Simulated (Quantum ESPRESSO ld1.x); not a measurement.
The francium ion Fr32+, configuration [Kr] 4d10 4f9. Calculated with ld1.x of Quantum ESPRESSO 7.5: non-relativistic Kohn-Sham, LDA (Slater exchange, VWN5 correlation), spin-unpolarised, spherical densities, point nucleus; relativity is left out, which matters for an element this heavy.

Radial electron density D(r) = 4 pi r^2 rho(r):

```
   r/bohr * D(r) (the largest magnitude, 159, reaches the edge; | marks zero)
0.0008335 |*
0.0009397 | *
  0.00106 | *
 0.001195 | *
 0.001347 |  *
 0.001519 |   *
 0.001726 |    *
 0.001946 |     *
 0.002194 |      *
 0.002474 |       *
 0.002789 |         *
 0.003145 |           *
 0.003575 |             *
  0.00403 |                *
 0.004544 |                  *
 0.005124 |                     *
 0.005777 |                        *
 0.006513 |                           *
 0.007403 |                              *
 0.008347 |                                 *
 0.009411 |                                   *
  0.01061 |                                     *
  0.01196 |                                      *
   0.0136 |                                      *
  0.01533 |                                     *
  0.01729 |                                    *
  0.01949 |                                   *
  0.02197 |                                   *
  0.02478 |                                   *
  0.02816 |                                     *
  0.03175 |                                        *
   0.0358 |                                            *
  0.04036 |                                                *
  0.04551 |                                                    *
  0.05131 |                                                      *
  0.05831 |                                                      *
  0.06575 |                                                   *
  0.07413 |                                                *
  0.08358 |                                              *
  0.09424 |                                             *
   0.1071 |                                               *
   0.1208 |                                                  *
   0.1362 |                                                   *
   0.1535 |                                                 *
   0.1731 |                                           *
   0.1952 |                                    *
   0.2218 |                              *
   0.2501 |                             *
    0.282 |                              *
   0.3179 |                                *
   0.3585 |                               *
   0.4042 |                           *
   0.4594 |                   *
   0.5179 |            *
    0.584 |      *
   0.6584 |  *
   0.7424 |*
    0.837 *
   0.9513 *
    1.073 *
    1.209 *
```

D(r) has 4 maxima, at r = 0.0131, 0.0538, 0.134, 0.328 bohr, and minima at 0.0223, 0.0905, 0.248 bohr, inside which lie 1.92, 11.50, 30.79 electrons.

The run behind this needed 1.5 s of wall time on one thread (processor not recorded).
